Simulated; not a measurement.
System: C3H9N, charge 0, singlet. C3H9N (propan-2-amine, SMILES CC(N)C).
B3LYP-D3(BJ)/def2-TZVP minimum from the program:
```
C
H 1 1.1018
N 1 1.4678 2 111.92
H 3 1.0138 1 110.71 2 -59.33
H 3 1.0138 4 107.14 1 -120.81
C 1 1.5238 2 107.84 3 -119.69
H 6 1.0915 1 110.88 2 -58.15
H 6 1.0918 7 108.76 1 121.28
H 6 1.0928 7 107.81 8 116.92
C 1 1.5238 2 107.84 6 -120.62
H 10 1.0915 1 110.88 2 58.15
H 10 1.0918 11 108.76 1 -121.28
H 10 1.0928 11 107.81 12 -116.92
```

Property: enthalpy of formation at 298 K (by atomisation, with harmonic B3LYP-D3(BJ) thermal terms and the atoms' measured values of the G2/97 table; no spin-orbit terms), in kJ/mol. UHF or UKS for unpaired electrons; spin-orbit terms are left out. CBS(X,Y): correlation extrapolated as X^-3, Hartree-Fock from the larger set. A bracket is a step between two methods taken in the basis named. The functionals are non-relativistic, so their misses hold any scalar relativity. '+ core + X2C': CCSD(T) terms for core correlation (cc-pwCVTZ) and scalar relativity (cc-pVTZ-DK). Where a partner has so few electrons that a lower coupled-cluster level is exact, that level stands in.

Measured: -20.0 kcal/mol, -83.7 kJ/mol (CRC Handbook, as tabulated in the package chemicals); atomic spin-orbit terms, which the calculations lack, would raise the computed values.

### Question
What does PBE/def2-TZVPD give here, and how do the other levels compare?

### Answer
PBE gives -142.9 kJ/mol, 59.2 kJ/mol below it. Errors of the others: B3LYP/def2-TZVPD 26.0; PBE0/def2-TZVPD 3.1; wB97M-V/def2-TZVPD -5.0; CCSD(T)/CBS(cc-pVTZ,cc-pVQZ) + core + X2C -5.4; CCSD(T)/CBS(cc-pVTZ,cc-pVQZ) + [CCSDT(Q) - CCSD(T)]/cc-pVDZ + core + X2C -7.6 kJ/mol. Nearer than PBE: B3LYP/def2-TZVPD, PBE0/def2-TZVPD, wB97M-V/def2-TZVPD, CCSD(T)/CBS(cc-pVTZ,cc-pVQZ) + core + X2C, CCSD(T)/CBS(cc-pVTZ,cc-pVQZ) + [CCSDT(Q) - CCSD(T)]/cc-pVDZ + core + X2C.
